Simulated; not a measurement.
Species: Bk LXI. Configuration: [Kr] 4d1 (the NIST ground configuration).

Method: scalar-relativistic Kohn-Sham, SCAN, spin-polarised, spherical densities, finite nucleus; open shells are filled with parallel spins first (spin-orbit coupling, left out, can overturn this in heavy ions); meta-GGA in the generalised Kohn-Sham scheme; Fermi nuclear charge, rms radius 5.82 fm (estimated from 0.836 A^(1/3) + 0.57 fm); computed with a radial shooting solver on a logarithmic mesh with Libxc functionals.

Energy parts (eV):
total: -792394.13
kinetic: 968506.46
electron-nucleus: -1888299.47
Hartree: 137662.91
exchange-correlation: -10264.03

Orbitals (lengths in bohr, moments of r in powers of bohr):
orbital  occ.  eigenvalue (eV)  <1/r>      <r>      <r^2>
1s up       1        -135714.8  135.3  0.01260  0.0002247
1s down     1        -135714.7  135.3  0.01260  0.0002247
2s up       1        -28778.81  31.99  0.05277   0.003323
2s down     1        -28777.17  31.99  0.05277   0.003323
2p up       3        -24094.74  25.89  0.04993   0.003059
2p down     3        -24093.16  25.89  0.04992   0.003059
3s up       1        -9876.594  11.90   0.1347    0.02077
3s down     1        -9875.620  11.90   0.1347    0.02077
3p up       3        -8573.569  10.22   0.1393    0.02252
3p down     3        -8572.405  10.22   0.1393    0.02251
3d up       5        -7567.682  9.402   0.1266    0.01863
3d down     5        -7565.861  9.402   0.1266    0.01863
4s up       1        -4682.740  5.712   0.2697    0.08186
4s down     1        -4676.174  5.712   0.2697    0.08188
4p up       3        -4202.394  5.090   0.2839    0.09128
4p down     3        -4195.976  5.088   0.2839    0.09132
4d up       1        -3798.652  4.730   0.2811    0.09041

The highest occupied level is 4d up at -3798.7 eV. The density falls to 0.001 e/bohr^3 at r = 0.76 bohr. For comparison, the ionisation energy in NIST's Atomic Spectra Database is 3877 eV (theoretical). In exact Kohn-Sham theory the highest level is minus the ionisation energy, but local and semilocal functionals leave it too shallow, through self-interaction and a potential that decays too fast; potentials with the right tail come closer. Summed over all electrons, <r^2> = 1.190 bohr^2, which gives a Langevin (diamagnetic) susceptibility term of -0.943 x 10^-6 cm^3/mol. Spin moment in Bohr magnetons: 1. The electron density at the nucleus is 1.055e+07 e/bohr^3 (large components only). The spin density at the nucleus is -39.83 e/bohr^3 (1s -9.67, 2s -38.74, 3s 11.16, 4s -2.59).

Empty levels of this run are not shown, since the potential may be unsettled where no density lies.

The calculation behind this took 0.19 s of wall time on one thread (processor not recorded).
